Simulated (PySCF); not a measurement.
Isomers of C3H6S. Isolated molecules, 0 K electronic values unless said otherwise. One relaxed conformer stands for each flexible species; it need not be the lowest. Strings in code marks are SMILES.

All values below come from PBE-D3(BJ)/def2-TZVP // PBE0-D3(BJ)/def2-TZVP (PySCF 2.14.0). Excitations are Tamm–Dancoff values on a coarser integration grid. The basis has no diffuse functions, so Rydberg states are missing or too high.

```csv
species,LUMO (eV),S1 excitation (TDA) (eV),S1 oscillator strength
`SC1CC1` (H–S–C–C torsion 37°),[?],4.95,0.001
"`C=CCS` (C–C–C–S torsion -119°, C–C–S–H torsion 57°)",-1.13,4.70,0.033
`CC(=S)C`,-2.78,2.48,0.000
`C/C=C/S` (C–C–S–H torsion 0°),-0.68,[?],0.000
`C/C=C\S` (C–C–S–H torsion 0°),[?],5.06,[?]
`CCC=S` (C–C–C–S torsion 120°),-3.03,2.39,0.000
`C=C(C)S` (C–C–S–H torsion 0°),-0.78,[?],[?]
`C1CSC1`,-0.83,4.40,0.000
```

Task: Some entries are withheld; supply them.

Result: 
- `SC1CC1` (H–S–C–C torsion 37°), LUMO (eV): -0.49
- `C/C=C/S` (C–C–S–H torsion 0°), S1 excitation (TDA) (eV): 4.83
- `C/C=C\S` (C–C–S–H torsion 0°), LUMO (eV): -0.73
- `C/C=C\S` (C–C–S–H torsion 0°), S1 oscillator strength: 0.002
- `C=C(C)S` (C–C–S–H torsion 0°), S1 excitation (TDA) (eV): 4.89
- `C=C(C)S` (C–C–S–H torsion 0°), S1 oscillator strength: 0.000
